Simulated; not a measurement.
Program: an electronic-structure code. Geometries: PBE0-D4/def2-TZVP. ΔE: electronic, gas phase. CBS: MP2 limit from def2 TZ/QZ plus the TZ coupled-cluster correction, frozen cores. This one scheme is used for every species. DFT in def2-TZVPP. For Ge, Se outer-core shells are correlated without core-valence functions, which leaves a few kJ/mol of doubt a bond. Scalar relativity is left out up to krypton. Each species was taken in one conformer, which may not be the lowest.

Consider the formal exchange of groups at the Se–B bond: `B[Se]C=O` + GeH₄ → `O=C[Se][GeH3]` + BH₃.

`B[Se]C=O`:

Z-matrix (Å, degrees):
```
B
Se 1 1.899
H 1 1.189 2 118.4
H 1 1.194 2 118.7 3 -180.0
C 2 1.960 1 96.6 3 180.0
O 5 1.184 2 123.7 1 -180.0
H 5 1.107 2 111.2 1 0.0
```

GeH₄:

```xyz
5

Ge    0.000    0.000    0.000
H    -1.135    0.479   -0.914
H     0.619    1.204    0.721
H     1.074   -0.699   -0.843
H    -0.558   -0.984    1.036
```

`O=C[Se][GeH3]`:

Z-matrix (Å, degrees):
```
Ge
Se 1 2.371
H 1 1.530 2 109.0
H 1 1.535 2 104.0 3 118.7
H 1 1.530 2 109.0 3 -122.7
C 2 1.921 1 93.4 3 61.3
O 6 1.194 2 125.2 1 0.0
H 6 1.104 2 111.5 1 -180.0
```

BH₃:

Z-matrix (Å, degrees):
```
B
H 1 1.193
H 1 1.193 2 120.0
H 1 1.193 2 120.0 3 180.0
```

Q: Is it downhill or uphill in electronic energy at CCSD(T)/CBS, and by how much? (An estimate is asked.)

A: Computed: Uphill: ΔE = +0.35 eV.

Q: What do these levels give: PBE0-D4, ωB97X-V, ωB97M-V, B2PLYP, PBE, r2SCAN, PBE0, HF/def2-TZVPP, CCSD(T)/def2-TZVPP, MP2/def2-QZVPP, HF/CBS(def2), MP2/CBS(def2)? (Estimate.)

A: the program gave: PBE0-D4 0.38, ωB97X-V 0.32, ωB97M-V 0.33, B2PLYP 0.35, PBE 0.47, r2SCAN 0.40, PBE0 0.41, HF/def2-TZVPP 0.18, CCSD(T)/def2-TZVPP 0.36, MP2/def2-QZVPP 0.31, HF/CBS(def2) 0.19, MP2/CBS(def2) 0.30 eV.

Largest T1 diagnostic among the species: 0.016.

The D4 term adds −0.05 eV with B3LYP and −0.03 eV with PBE0; it sums over pairs of atoms, weighted by their polarisabilities, and B3LYP, whose exchange is more repulsive, gets the larger term. In def2-TZVPP, CCSD(T) changes the Hartree–Fock value by +0.18 eV (the triples alone add +0.02 eV) and MP2 changes it by +0.14 eV. From PBE to PBE0 (25 % exact exchange), in def2-TZVPP and without D4, ΔE moves by −0.06 eV.

B3LYP here is the variant with VWN-RPA as its local correlation; programs differ in this.

Wall times of runs on species here (4 to 8 atoms): PBE0-D4/def2-TZVPP single point (4 runs), 0.45 to 4.1 s each on 2 to 4 threads; wB97X-V/def2-TZVPP single point (4 runs), 1.3 to 11 s each on 2 to 4 threads; wB97M-V/def2-TZVPP single point (4 runs), 1.5 to 15 s each on 2 to 4 threads; PBE0-D4/def2-TZVP relaxation (4 runs), 2 to 52 s each on 2 to 4 threads; CCSD(T)/def2-QZVPP single point (2 runs), 4.6 to 33 s each on 2 threads; CCSD(T)/def2-TZVPP single point (4 runs), 0.85 s to 2.7 min each on 2 to 4 threads. They ran on Arm Neoverse V1 or Arm Neoverse V2 (where recorded). Some hosts were shared, and the program was a development build.
